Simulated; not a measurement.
A set of 12 reactions (substitution), with CCSD(T)/CBS values in kJ/mol:

| reaction | ΔE |
| --- | --- |
| `CC(C)C(N)=O` + `[OH][Al]([OH])[Cl]` → `C[O][Al]([OH])[Cl]` + `CCC(N)=O` | 66.9 |
| `C[SiH2]/N=C/F` + `[F][Cd][SH]` → `C[S][Cd][F]` + `F/C=N/[SiH3]` | 74.1 |
| `CNCSS` + `CCCN` → `CCCNC` + `NCSS` | 2.8 |
| `CC#C[SiH2]C` + `[OH][Sn][F]` → `C[O][Sn][F]` + `CC#C[SiH3]` | 92.3 |
| `N=C(Br)I` + H₂S → `N=C(S)I` + HBr | -15.5 |
| `OC[SiH2]Br` + `[NH2][GeH3]` → `OC[NH][GeH3]` + `[SiH3]Br` | 31.4 |
| `COC(=N)Cl` + `[OH][Ge]([OH])([SiH3])[Cl]` → `C[O][Ge]([OH])([SiH3])[Cl]` + `N=C(O)Cl` | -4.9 |
| `CC(=N)CCl` + H–F → `N=C(F)CCl` + CH₄ | 15.5 |
| `NCSCF` + NH₃ → `NCN` + `FCS` | 19.5 |
| `CNBS` + `CB(N)S` → `CSB(C)N` + `NBS` | -20.8 |
| `OCOB[SiH3]` + H–F → `FCOB[SiH3]` + H₂O | 6.1 |
| `CO[Si]Cl` + `CC(N)F` → `CNC(C)F` + `O[Si]Cl` | -22.3 |

Computed with an electronic-structure code on PBE0-D4/def2-TZVP structures; ΔE is electronic, products minus reactants. CCSD(T)/CBS adds triple-zeta CCSD(T) − MP2 to the extrapolated MP2 energy (def2 sets, frozen cores). This one scheme is used for every species. Double bonds are as drawn, so ΔE can hold a change between cis and trans. Functionals use def2-TZVPP. B3LYP here is the variant with VWN-RPA as its local correlation; programs differ in this. def2 core potentials past Kr. For Br, Cd, Ge, I, Sn outer-core shells are correlated without core-valence functions, which leaves a few kJ/mol of doubt a bond. Scalar relativity is left out up to krypton. Each species was taken in one conformer, which may not be the lowest.

Task: Give the mean, mean absolute and largest difference (level minus CCSD(T)/CBS, kJ/mol) for: r2SCAN-D4, PBE0-D4, B3LYP-D4, B2PLYP, PBE, PBE0, B3LYP, HF/def2-TZVPP, SCS-MP2/def2-TZVPP, CCSD/def2-TZVPP, CCSD(T)/def2-TZVPP, HF/def2-QZVPP, MP2/CBS(def2), CCSD/CBS(def2). (An estimate is asked.)

Result: Computed: 
```csv
level,mean,mean absolute,largest
r2SCAN-D4,-3.1,4.0,-24.5
PBE0-D4,-2.4,3.0,-13.9
B3LYP-D4,-3.8,5.5,-17.3
B2PLYP,-3.2,4.6,-16.5
PBE,-3.8,5.5,-24.2
PBE0,-3.2,3.9,-18.1
B3LYP,-5.3,7.5,-24.8
HF/def2-TZVPP,-7.4,9.8,-21.5
SCS-MP2/def2-TZVPP,-1.3,2.5,-5.0
CCSD/def2-TZVPP,-1.7,3.2,-7.2
CCSD(T)/def2-TZVPP,-1.1,2.2,-5.5
HF/def2-QZVPP,-7.3,9.7,-21.9
MP2/CBS(def2),2.1,3.2,7.0
CCSD/CBS(def2),-0.6,1.0,-2.6
```

The largest T1 diagnostic in the set is 0.018, for `[OH][Sn][F]` (customary mark 0.02).

CCSD(T)/CBS is a level of theory with its own doubt, and the functionals carry their triple-zeta basis error, so these figures describe this set and don't rank the functionals.

Wall-clock times of runs on species here (2 to 16 atoms): PBE0-D4/def2-TZVPP single point (47 runs), 0.15 to 10 s each on 2 to 4 threads, plus one NVIDIA H100 GPU for 2 of the runs; r2SCAN-D4/def2-TZVPP single point (47 runs), 0.45 to 9 s each on 2 to 4 threads, plus one NVIDIA H100 GPU for 2 of the runs; MP2/def2-QZVPP single point (36 runs), 3.4 to 46 s each on 2 to 4 threads, plus one NVIDIA H100 GPU for 2 of the runs; PBE0-D4/def2-TZVP vibrational analysis (38 runs), 0.8 s to 3.6 min each on 2 to 4 threads, plus one NVIDIA H100 GPU for one of the runs. They ran on various AMD EPYC, Arm Neoverse and Intel Xeon processors (where recorded). Some hosts and some GPUs were shared with other jobs. The program was a development build.
